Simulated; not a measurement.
Lr96+, 7 electrons, occupied as [He] 2s2 2p3. All-electron calculation, non-relativistic Kohn-Sham, PBE, spin-polarised, spherical densities, point nucleus; open shells are filled with parallel spins first (spin-orbit coupling, left out, can overturn this in heavy ions); relativity is left out, which matters for an element this heavy. Program: a radial shooting solver on a logarithmic mesh with Libxc functionals.

Unscreened Slater integrals over Kohn-Sham orbitals (eV). They are taken over the spin-up orbitals.

integral    value
F0(2p,2p)  494.22
F2(2p,2p)  238.51
F0(2p,2s)  443.02
G1(2p,2s)  242.85
F0(2p,1s)  662.71
G1(2p,1s)  135.30
F0(2s,2s)  411.95
F0(2s,1s)  575.30
G0(2s,1s)  59.127
F0(1s,1s)  1742.3

Derived for the open shells (J is the average intra-shell exchange parameter used in DFT+U). 2p: J = F2/5 = 47.70 eV.

The run behind this took 0.05 s on one thread (processor not recorded).
